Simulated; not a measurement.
All-electron atom: In4+ in [Kr] 4d8.75 4f0.25 (fractional occupations, a model configuration). All-electron calculation, scalar-relativistic Kohn-Sham, MS2 meta-GGA, spin-polarised, spherical densities, finite nucleus; open shells are filled with parallel spins first (spin-orbit coupling, left out, can overturn this in heavy ions); meta-GGA in the generalised Kohn-Sham scheme; Fermi nuclear charge, rms radius 4.6156 fm. Program: a radial shooting solver on a logarithmic mesh with Libxc functionals.

Radial electron density D(r) = 4 pi r^2 rho(r):

r (bohr),D(r) (e/bohr),spin D(r)
0.001373,2.532,-0.0000222
0.001585,3.245,-0.0000284
0.001831,4.145,-0.0000363
0.002114,5.275,-0.0000461
0.002461,6.772,-0.0000591
0.002842,8.537,-0.0000743
0.003283,10.70,-0.0000929
0.003791,13.32,-0.000115
0.004413,16.64,-0.000144
0.005097,20.36,-0.000175
0.005886,24.66,-0.000211
0.006798,29.52,-0.000251
0.007914,35.16,-0.000296
0.00914,40.83,-0.000340
0.01056,46.56,-0.000384
0.01219,52.03,-0.000422
0.01419,57.06,-0.000453
0.01639,60.65,-0.000468
0.01893,62.70,-0.000461
0.02186,63.00,-0.000421
0.02545,61.52,-0.000316
0.02939,58.93,-0.0000981
0.03394,56.15,0.000355
0.0392,54.43,0.00129
0.04563,55.09,0.00335
0.0527,58.79,0.00724
0.06086,65.13,0.0145
0.07029,72.55,0.0273
0.08183,78.74,0.0502
0.0945,80.39,0.0841
0.1091,76.69,0.132
0.126,68.83,0.194
0.1467,59.87,0.268
0.1695,55.06,0.333
0.1957,56.01,0.371
0.226,61.07,0.361
0.2631,65.47,0.285
0.3039,63.39,0.165
0.3509,53.63,0.0442
0.4053,39.49,-0.00553
0.4718,26.28,0.0933
0.5449,19.80,0.351
0.6293,19.20,0.726
0.7268,21.08,1.11
0.8461,21.65,1.36
0.9771,19.16,1.39
1.128,14.53,1.21
1.303,9.522,0.911
1.517,5.282,0.589
1.752,2.660,0.353
2.024,1.194,0.205
2.337,0.4932,0.129
2.721,0.1976,0.0943
3.142,0.1002,0.0755
3.629,0.06207,0.0576
4.191,0.03917,0.0386
4.879,0.02081,0.0208
5.634,0.009131,0.00913
6.507,0.003044,0.00304
7.515,0.0007347,0.000735
8.748,0.0001094,0.000109

D(r) has 4 maxima, at r = 0.0208, 0.0923, 0.272, 0.806 bohr, and minima at 0.0411, 0.178, 0.595 bohr, inside which lie 2.01, 11.17, 28.99 electrons.

The calculation behind this took 0.14 s on one thread (processor not recorded).
